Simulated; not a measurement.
Isolated molecules relaxed with PBE0-D4/def2-TZVP; ΔE leaves out vibrations. CCSD(T)/CBS adds triple-zeta CCSD(T) − MP2 to the extrapolated MP2 energy (def2 sets, frozen cores). This one scheme is used for every species. Functionals use def2-TZVPP. For Se outer-core shells are correlated without core-valence functions, which leaves a few kJ/mol of doubt a bond. Scalar relativity is left out up to krypton. One conformer a species, not always the lowest.

Reaction (formal exchange of groups at the Se–Si bond): `C[Se][SiH2]O` + `ClBCl` → `C[Se]B(Cl)Cl` + `O[SiH3]`

```
       species  B2PLYP energy (Eh)
`C[Se][SiH2]O`         -2807.52796
       `ClBCl`          -945.67368
`C[Se]B(Cl)Cl`         -3386.17594
     `O[SiH3]`          -367.02731
```

Work out ΔE.

ΔE = (-3386.17594) + (-367.02731) − (-2807.52796) − (-945.67368) = -0.00161 Eh = -4.2 kJ/mol. CCSD(T)/CBS gives -5.2 kJ/mol.

Largest T1 diagnostic among the species: 0.012.

The D4 term adds −3.3 kJ/mol with B3LYP and −1.6 kJ/mol with PBE0; it sums over pairs of atoms, weighted by their polarisabilities, and B3LYP, whose exchange is more repulsive, gets the larger term. In def2-TZVPP, CCSD(T) changes the Hartree–Fock value by −15.4 kJ/mol (the triples alone add −3.0 kJ/mol) and MP2 changes it by −19.7 kJ/mol.

B3LYP here is the variant with VWN-RPA as its local correlation; programs differ in this.

Wall-clock times of runs on species here (4 to 10 atoms): PBE0-D4/def2-TZVPP single point (4 runs), 1 to 3.1 s each; CCSD(T)/def2-TZVPP single point (4 runs), 3.9 s to 2.3 min each. They ran on 2 to 4 threads of AMD EPYC 7R13 or Arm Neoverse V2 (where recorded). Some hosts were shared, so the times are rough. The program was a development build.
